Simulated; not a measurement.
# Counterpoise correction, worked out

The pair of Br⁻ (SMILES [Br-], atom 1) and CH3NO (SMILES NC=O, atoms 2–7), both closed shells, in one local arrangement (a lower one may exist), relaxed at PBE0-D4/def2-TZVPD:

```tsv
atom	x (Å)	y (Å)	z (Å)
Br1	-0.3881	0.1383	-3.1469
N2	-0.4600	0.1969	0.1459
C3	0.5565	-0.2279	0.8925
O4	0.6040	-0.2410	2.1149
H5	-1.2835	0.5452	0.6078
H6	-0.4288	0.1754	-0.8882
H7	1.3999	-0.5870	0.2740
```

Basis: def2-TZVPPD; cores frozen in the correlated methods. Filled d shells of the heavier atoms are correlated. The def2 sets are not built for correlating such inner shells, so the correlated values are less sure here.

CCSD(T) total energies in eV:

| system | geometry | basis functions | energy |
| --- | --- | --- | --- |
| pair | pair | all | -74626.43364 |
| Br⁻ | as in the pair | all (partner as ghosts) | -70009.14032 |
| CH3NO | as in the pair | all (partner as ghosts) | -4616.43562 |
| Br⁻ | as in the pair | its own | -70009.07907 |
| CH3NO | as in the pair | its own | -4616.43019 |
| Br⁻ | free (PBE0-D4 minimum) | its own | -70009.07907 |
| CH3NO | free (PBE0-D4 minimum) | its own | -4616.47291 |

Problem. Work out the interaction energy with and without the counterpoise correction, the superposition error, and the binding energy from the relaxed fragments.

Solution. Without correction: -74626.43364 − (-70009.07907) − (-4616.43019) = -0.92438 eV.
With correction (each fragment in the whole basis): -74626.43364 − (-70009.14032) − (-4616.43562) = -0.85770 eV = -19.78 kcal/mol.
The superposition error is the difference, 0.06668 eV, 7 % of the uncorrected value: each fragment borrows its partner's functions.
Deformation from the free shapes: 0.00000 eV for Br⁻ and 0.04272 eV for CH3NO.
Binding energy from relaxed fragments: -0.85770 + 0.00000 + 0.04272 = -0.81498 eV = -18.79 kcal/mol (electronic, without zero-point energy; negative means bound). For comparison, the corrected interaction energy by CCSD(T) at an estimated basis limit (MP2 extrapolated from triple and quadruple zeta, plus CCSD(T) − MP2 in triple zeta) is -0.906 eV; triple zeta with the correction binds less.

No T1 diagnostic of these runs exceeds 0.018.

For scale, one of the runs: CCSD(T)/def2-TZVPPD, 222 basis functions, launched by `dft run in.yaml --threads 4 --pin off --events-out ev --progress --plain --max-ram 9574MiB`. Hardware: 4 CPU threads of an Arm Neoverse V1, shared host. Wall time 2.2 min; peak host memory 3.7 GiB.
